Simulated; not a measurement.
Species: Al11P11H28 rod of 4 cages (charge 0, multiplicity 1).

The numbers are results of PBE-D3(BJ)/def2-SVP run with an electronic-structure code, not measurements. No frequencies were computed at this level.

Input:
```yaml
crystal:
  periodic: [false, false, false]
  atoms:
    - { symbol: Al, position_ang: [0.739446, -2.709024, -0.496855] }
    - { symbol: P, position_ang: [-1.193715, -3.807739, 0.409531] }
    - { symbol: P, position_ang: [-0.416294, -0.824008, -1.386685] }
    - { symbol: P, position_ang: [2.05609, -1.172779, 0.953903] }
    - { symbol: Al, position_ang: [-1.307103, -4.209298, -1.979704] }
    - { symbol: Al, position_ang: [-1.190218, -1.343373, -3.621647] }
    - { symbol: Al, position_ang: [-2.741717, -2.676824, 1.797215] }
    - { symbol: Al, position_ang: [-2.252855, 0.642976, -0.762369] }
    - { symbol: Al, position_ang: [0.325566, 0.814766, -2.921169] }
    - { symbol: Al, position_ang: [0.424178, 0.139594, 2.024815] }
    - { symbol: Al, position_ang: [3.586432, 0.270507, -0.175478] }
    - { symbol: P, position_ang: [-2.959052, -2.826347, -3.00311] }
    - { symbol: P, position_ang: [-3.649666, -1.030866, 0.385533] }
    - { symbol: P, position_ang: [-1.183083, -1.275812, 3.095405] }
    - { symbol: P, position_ang: [-0.702712, 1.757271, 0.769594] }
    - { symbol: P, position_ang: [2.27804, 1.562629, -1.63232] }
    - { symbol: Al, position_ang: [-4.191211, -1.102759, -1.931893] }
    - { symbol: Al, position_ang: [0.488867, 2.979484, -0.922758] }
    - { symbol: P, position_ang: [1.458686, 1.629854, 3.68357] }
    - { symbol: P, position_ang: [4.291088, 1.871886, 1.575583] }
    - { symbol: Al, position_ang: [2.921524, 3.376296, 2.864239] }
    - { symbol: P, position_ang: [1.698964, 4.194948, 1.01711] }
    - { symbol: H, position_ang: [1.898802, -3.70633, -0.726839] }
    - { symbol: H, position_ang: [-0.8182, -5.007795, 1.00399] }
    - { symbol: H, position_ang: [2.807977, -1.718199, 2.005653] }
    - { symbol: H, position_ang: [0.136428, -3.597204, -2.479747] }
    - { symbol: H, position_ang: [-1.593608, -5.709905, -2.240805] }
    - { symbol: H, position_ang: [-0.126535, -1.913884, -4.59691] }
    - { symbol: H, position_ang: [-1.413025, 0.23889, -4.060612] }
    - { symbol: H, position_ang: [-3.603419, -3.486686, 2.774588] }
    - { symbol: H, position_ang: [-3.199743, 1.889085, -0.801155] }
    - { symbol: H, position_ang: [0.945475, 0.711015, -4.331195] }
    - { symbol: H, position_ang: [-0.596, 2.183221, -2.332245] }
    - { symbol: H, position_ang: [4.919732, -0.336928, -0.642887] }
    - { symbol: H, position_ang: [-3.664956, -3.512186, -3.97929] }
    - { symbol: H, position_ang: [-4.649278, -0.32242, 1.042436] }
    - { symbol: H, position_ang: [-1.860871, -0.435801, 3.972487] }
    - { symbol: H, position_ang: [-0.516827, -1.963849, 4.103455] }
    - { symbol: H, position_ang: [-1.221681, 2.673875, 1.701814] }
    - { symbol: H, position_ang: [3.139796, 2.434213, -2.298058] }
    - { symbol: H, position_ang: [-3.25531, 0.198115, -2.443199] }
    - { symbol: H, position_ang: [-5.691797, -1.114822, -2.294026] }
    - { symbol: H, position_ang: [0.265091, 4.393733, -1.49713] }
    - { symbol: H, position_ang: [0.367474, 2.260031, 4.267435] }
    - { symbol: H, position_ang: [1.912704, 1.081575, 4.874362] }
    - { symbol: H, position_ang: [5.319957, 1.326016, 2.328634] }
    - { symbol: H, position_ang: [5.130048, 2.70907, 0.852248] }
    - { symbol: H, position_ang: [3.571063, 4.219079, 3.965714] }
    - { symbol: H, position_ang: [0.753858, 5.070676, 1.536766] }
    - { symbol: H, position_ang: [2.518398, 5.218577, 0.551499] }
basis:
  gaussian: { orbitals: def2-svp }
hamiltonian:
  xc: pbe
  dispersion: d3bj
relax:
  max_steps: 150
  f_tol: 0.02
scf:
  lower_state_search: "off"
```

Output:

```
[...]
6024 factors; their error is unknown
mean field -175069.47393194 eV, -6433.6845006473 hartree, gradient 2.2e-6 eV, S^2 0.000000; 0 other end points of the search recorded, 0 dependent functions left out
reference -175069.47403684 eV, -6433.6845045025 hartree; 168, 168 occupied and 368, 368 virtual orbitals, 6024 factors
relax step   4: F+E_penalty+E_count = -175073.02599582 eV  Δ(F+E_penalty+E_count) = -1.175e-1 eV  max|allowed force component| = 2.378e-1 eV/Å  Δτ_max = 0.2000 Å  (20 SCF iters, accepted)
these checks for a lower state are left out or cut short: stability, starts, cluster_reference, orbital_swaps, neighbouring_geometries, increment
6024 factors; their error is unknown
mean field -175069.60147153 eV, -6433.6891876408 hartree, gradient 2.3e-6 eV, S^2 0.000000; 0 other end points of the search recorded, 0 dependent functions left out
reference -175069.60157680 eV, -6433.6891915093 hartree; 168, 168 occupied and 368, 368 virtual orbitals, 6024 factors
relax step   5: F+E_penalty+E_count = -175073.14216343 eV  Δ(F+E_penalty+E_count) = -1.162e-1 eV  max|allowed force component| = 2.220e-1 eV/Å  Δτ_max = 0.1950 Å  (20 SCF iters, accepted)
these checks for a lower state are left out or cut short: stability, starts, cluster_reference, orbital_swaps, neighbouring_geometries, increment
6024 factors; their error is unknown
mean field -175069.69564235 eV, -6433.6926483545 hartree, gradient 1.2e-6 eV, S^2 0.000000; 0 other end points of the search recorded, 0 dependent functions left out
reference -175069.69574799 eV, -6433.6926522368 hartree; 168, 168 occupied and 368, 368 virtual orbitals, 6024 factors
relax step   6: F+E_penalty+E_count = -175073.22787214 eV  Δ(F+E_penalty+E_count) = -8.571e-2 eV  max|allowed force component| = 1.577e-1 eV/Å  Δτ_max = 0.1949 Å  (21 SCF iters, accepted)
these checks for a lower state are left out or cut short: stability, starts, cluster_reference, orbital_swaps, neighbouring_geometries, increment
6024 factors; their error is unknown
mean field evaluation 64: about -175069.7710 eV, gradient 1.7e-1 eV
mean field -175069.77123191 eV, -6433.6954262196 hartree, gradient 2.0e-6 eV, S^2 0.000000; 0 other end points of the search recorded, 0 dependent functions left out
reference -175069.77133797 eV, -6433.6954301175 hartree; 168, 168 occupied and 368, 368 virtual orbitals, 6024 factors
relax step   7: F+E_penalty+E_count = -175073.29508358 eV  Δ(F+E_penalty+E_count) = -6.721e-2 eV  max|allowed force component| = 1.440e-1 eV/Å  Δτ_max = 0.1949 Å  (20 SCF iters, accepted)
these checks for a lower state are left out or cut short: stability, starts, cluster_reference, orbital_swaps, neighbouring_geometries, increment
6024 factors; their error is unknown
mean field -175069.84943079 eV, -6433.6982999755 hartree, gradient 2.4e-6 eV, S^2 0.000000; 0 other end points of the search recorded, 0 dependent functions left out
reference -175069.84953736 eV, -6433.6983038921 hartree; 168, 168 occupied and 368, 368 virtual orbitals, 6024 factors
relax step   8: F+E_penalty+E_count = -175073.36436360 eV  Δ(F+E_penalty+E_count) = -6.928e-2 eV  max|allowed force component| = 9.683e-2 eV/Å  Δτ_max = 0.2000 Å  (19 SCF iters, accepted)
these checks for a lower state are left out or cut short: stability, starts, cluster_reference, orbital_swaps, neighbouring_geometries, increment
6024 factors; their error is unknown
mean field -175069.90333659 eV, -6433.7002809772 hartree, gradient 2.0e-6 eV, S^2 0.000000; 0 other end points of the search recorded, 0 dependent functions left out
reference -175069.90344364 eV, -6433.7002849111 hartree; 168, 168 occupied and 368, 368 virtual orbitals, 6024 factors
relax step   9: F+E_penalty+E_count = -175073.40649266 eV  Δ(F+E_penalty+E_count) = -4.213e-2 eV  max|allowed force component| = 8.578e-2 eV/Å  Δτ_max = 0.1946 Å  (19 SCF iters, accepted)
these checks for a lower state are left out or cut short: stability, starts, cluster_reference, orbital_swaps, neighbouring_geometries, increment
6024 factors; their error is unknown
mean field -175069.93340384 eV, -6433.7013859280 hartree, gradient 2.0e-6 eV, S^2 0.000000; 0 other end points of the search recorded, 0 dependent functions left out
reference -175069.93351125 eV, -6433.7013898753 hartree; 168, 168 occupied and 368, 368 virtual orbitals, 6024 factors
relax step  10: F+E_penalty+E_count = -175073.42493897 eV  Δ(F+E_penalty+E_count) = -1.845e-2 eV  max|allowed force component| = 1.828e-1 eV/Å  Δτ_max = 0.1968 Å  (19 SCF iters, accepted)
these checks for a lower state are left out or cut short: stability, starts, cluster_reference, orbital_swaps, neighbouring_geometries, increment
6024 factors; their error is unknown
mean field evaluation 96: about -175069.9457 eV, gradient 1.5e-6 eV
mean field -175069.94574230 eV, -6433.7018393583 hartree, gradient 1.5e-6 eV, S^2 0.000000; 0 other end points of the search recorded, 0 dependent functions left out
reference -175069.94585015 eV, -6433.7018433218 hartree; 168, 168 occupied and 368, 368 virtual orbitals, 6024 factors
relax step  11: F+E_penalty+E_count = -175073.43527506 eV  Δ(F+E_penalty+E_count) = -1.034e-2 eV  max|allowed force component| = 1.262e-1 eV/Å  Δτ_max = 0.1449 Å  (19 SCF iters, accepted)
these checks for a lower state are left out or cut short: stability, starts, cluster_reference, orbital_swaps, neighbouring_geometries, increment
6024 factors; their error is unknown
mean field -175069.95371849 eV, -6433.7021324779 hartree, gradient 1.1e-6 eV, S^2 0.000000; 0 other end points of the search recorded, 0 dependent functions left out
reference -175069.95382634 eV, -6433.7021364411 hartree; 168, 168 occupied and 368, 368 virtual orbitals, 6024 factors
relax step  12: F+E_penalty+E_count = -175073.44305665 eV  Δ(F+E_penalty+E_count) = -7.782e-3 eV  max|allowed force component| = 6.374e-2 eV/Å  Δτ_max = 0.0373 Å  (21 SCF iters, accepted)
these checks for a lower state are left out or cut short: stability, starts, cluster_reference, orbital_swaps, neighbouring_geometries, increment
6024 factors; their error is unknown
mean field -175069.95161317 eV, -6433.7020551087 hartree, gradient 2.5e-6 eV, S^2 0.000000; 0 other end points of the search recorded, 0 dependent functions left out
reference -175069.95172104 eV, -6433.7020590730 hartree; 168, 168 occupied and 368, 368 virtual orbitals, 6024 factors
relax step  13: F+E_penalty+E_count = -175073.44560803 eV  Δ(F+E_penalty+E_count) = -2.551e-3 eV  max|allowed force component| = 3.609e-2 eV/Å  Δτ_max = 0.0617 Å  (19 SCF iters, accepted)
these checks for a lower state are left out or cut short: stability, starts, cluster_reference, orbital_swaps, neighbouring_geometries, increment
6024 factors; their error is unknown
mean field -175069.95009990 eV, -6433.7019994973 hartree, gradient 1.1e-6 eV, S^2 0.000000; 0 other end points of the search recorded, 0 dependent functions left out
reference -175069.95020771 eV, -6433.7020034591 hartree; 168, 168 occupied and 368, 368 virtual orbitals, 6024 factors
relax step  14: F+E_penalty+E_count = -175073.44346080 eV  Δ(F+E_penalty+E_count) = +2.147e-3 eV  max|allowed force component| = 1.049e-1 eV/Å  Δτ_max = 0.0560 Å  (21 SCF iters, rejected (line search))
these checks for a lower state are left out or cut short: stability, starts, cluster_reference, orbital_swaps, neighbouring_geometries, increment
6024 factors; their error is unknown
mean field -175069.95402978 eV, -6433.7021439173 hartree, gradient 1.1e-6 eV, S^2 0.000000; 0 other end points of the search recorded, 0 dependent functions left out
reference -175069.95413757 eV, -6433.7021478786 hartree; 168, 168 occupied and 368, 368 virtual orbitals, 6024 factors
relax step  15: F+E_penalty+E_count = -175073.44813461 eV  Δ(F+E_penalty+E_count) = -2.527e-3 eV  max|allowed force component| = 2.633e-2 eV/Å  Δτ_max = 0.0280 Å  (21 SCF iters, accepted)
these checks for a lower state are left out or cut short: stability, starts, cluster_reference, orbital_swaps, neighbouring_geometries, increment
6024 factors; their error is unknown
mean field evaluation 128: about -175069.9554 eV, gradient 6.0e-5 eV
mean field -175069.95537000 eV, -6433.7021931697 hartree, gradient 1.1e-6 eV, S^2 0.000000; 0 other end points of the search recorded, 0 dependent functions left out
reference -175069.95547775 eV, -6433.7021971293 hartree; 168, 168 occupied and 368, 368 virtual orbitals, 6024 factors
relax step  16: F+E_penalty+E_count = -175073.44868477 eV  Δ(F+E_penalty+E_count) = -5.502e-4 eV  max|allowed force component| = 9.470e-3 eV/Å  Δτ_max = 0.0270 Å  (21 SCF iters, accepted)
Total energy: -175073.44879251 eV, -6433.8305740792 hartree
Atom 0 at     0.644052    -2.355605    -1.005401 Å, force    -0.001788     0.001119    -0.001430 eV/Å
Atom 1 at    -0.917694    -3.542912     0.420202 Å, force     0.000581     0.002400    -0.001124 eV/Å
Atom 2 at    -0.629145    -0.664119    -2.116144 Å, force    -0.002202     0.003404     0.002448 eV/Å
Atom 3 at     1.733866    -0.930952     0.873445 Å, force     0.000920     0.001906    -0.002436 eV/Å
Atom 4 at    -1.354432    -4.448356    -1.778311 Å, force    -0.000595     0.000754    -0.002560 eV/Å
Atom 5 at    -1.521223    -1.648730    -4.177774 Å, force     0.002678    -0.001849    -0.002447 eV/Å
Atom 6 at    -2.559174    -2.546843     1.782725 Å, force    -0.000097    -0.001830     0.000055 eV/Å
Atom 7 at    -2.393370     0.575154    -1.057296 Å, force     0.001872    -0.009470    -0.003147 eV/Å
Atom 8 at     0.636234     1.160111    -2.920656 Å, force    -0.001448    -0.001060    -0.000223 eV/Å
Atom 9 at     0.292770     0.447396     2.074443 Å, force    -0.003309     0.001414    -0.004985 eV/Å
Atom 10 at     3.570604     0.258113    -0.027621 Å, force    -0.002631    -0.001357     0.001046 eV/Å
Atom 11 at    -2.981557    -3.124272    -2.883882 Å, force    -0.001600     0.000760    -0.002958 eV/Å
Atom 12 at    -3.584309    -0.991620     0.349917 Å, force    -0.003149     0.001246     0.001002 eV/Å
Atom 13 at    -1.251091    -1.014463     3.188252 Å, force     0.000581     0.001916     0.000393 eV/Å
Atom 14 at    -0.840867     1.807093     0.566403 Å, force     0.000882     0.000151     0.002225 eV/Å
Atom 15 at     2.442716     1.795176    -1.416187 Å, force    -0.001941    -0.002088     0.001942 eV/Å
Atom 16 at    -4.404535    -1.517601    -1.865627 Å, force    -0.001810    -0.001461    -0.000463 eV/Å
Atom 17 at     0.599318     3.198214    -0.765752 Å, force    -0.000312    -0.000739     0.000269 eV/Å
Atom 18 at     1.447830     1.674742     3.814071 Å, force    -0.004641     0.003196     0.004166 eV/Å
Atom 19 at     4.478555     1.686888     1.756984 Å, force    -0.001286    -0.001253    -0.001589 eV/Å
Atom 20 at     3.132634     3.233099     3.031507 Å, force    -0.001138    -0.002385    -0.003069 eV/Å
Atom 21 at     1.863571     4.277584     1.306340 Å, force    -0.000901     0.005357    -0.005853 eV/Å
Atom 22 at     2.102528    -2.876565    -1.413126 Å, force     0.000370     0.000548    -0.001495 eV/Å
Atom 23 at    -0.217855    -4.540633     1.171396 Å, force    -0.000682    -0.000871    -0.000833 eV/Å
Atom 24 at     2.305182    -1.826004     1.838772 Å, force     0.001103     0.003723     0.001549 eV/Å
Atom 25 at     0.025046    -3.678361    -2.317215 Å, force    -0.000085    -0.000132    -0.000283 eV/Å
Atom 26 at    -1.404235    -6.037647    -1.925564 Å, force     0.000645    -0.000553     0.000304 eV/Å
Atom 27 at    -0.366681    -2.497978    -4.903818 Å, force     0.000151     0.000080     0.001109 eV/Å
Atom 28 at    -2.378680    -0.535435    -4.957190 Å, force     0.000030     0.001206     0.000804 eV/Å
Atom 29 at    -3.444773    -3.471275     2.736462 Å, force    -0.000324     0.000599    -0.000120 eV/Å
Atom 30 at    -3.035537     1.971706    -1.502914 Å, force    -0.001300     0.004897    -0.000247 eV/Å
Atom 31 at     1.004416     1.304107    -4.465600 Å, force    -0.000154     0.000553     0.001156 eV/Å
Atom 32 at    -0.235989     2.478616    -2.308130 Å, force    -0.000207    -0.000967     0.003224 eV/Å
Atom 33 at     4.805769    -0.556294    -0.623030 Å, force     0.000560     0.000017     0.000662 eV/Å
Atom 34 at    -3.792933    -4.001108    -3.673105 Å, force     0.004023    -0.000772     0.003255 eV/Å
Atom 35 at    -4.630705    -0.317764     1.057314 Å, force     0.001741     0.000018    -0.000598 eV/Å
Atom 36 at    -2.108777    -0.224824     4.019115 Å, force    -0.000394    -0.000409     0.000620 eV/Å
Atom 37 at    -0.526794    -1.692236     4.221734 Å, force     0.000042    -0.000284     0.001638 eV/Å
Atom 38 at    -1.585887     2.722679     1.383216 Å, force     0.006124    -0.001338     0.001121 eV/Å
Atom 39 at     3.366682     2.585095    -2.170944 Å, force    -0.000782     0.001266     0.001411 eV/Å
Atom 40 at    -3.679380    -0.133548    -2.426547 Å, force    -0.001193    -0.001141    -0.000857 eV/Å
Atom 41 at    -5.984722    -1.670300    -2.043424 Å, force     0.001572     0.000240     0.002240 eV/Å
Atom 42 at     0.302405     4.677194    -1.291633 Å, force     0.000471     0.000133     0.000421 eV/Å
Atom 43 at     0.517428     2.387991     4.635123 Å, force     0.001188     0.000098     0.000610 eV/Å
Atom 44 at     1.979958     0.790950     4.805979 Å, force     0.002190     0.002120    -0.002137 eV/Å
Atom 45 at     5.239880     0.912505     2.690639 Å, force     0.001460    -0.002642     0.000402 eV/Å
Atom 46 at     5.558195     2.466227     1.229218 Å, force     0.003018     0.001067     0.003090 eV/Å
Atom 47 at     3.895225     4.022812     4.189698 Å, force     0.000899    -0.000194     0.001255 eV/Å
Atom 48 at     1.048001     5.190273     2.058369 Å, force     0.000102    -0.002666     0.000168 eV/Å
Atom 49 at     2.794289     5.264263     0.835059 Å, force     0.000764    -0.004724     0.000266 eV/Å
Dipole moment:     1.214032     0.985704     2.842016 e Å
Checks for a lower state left out: stability, starts, cluster_reference, orbital_swaps, neighbouring_geometries, increment
```

Cost: around 18 core-minutes (rough).
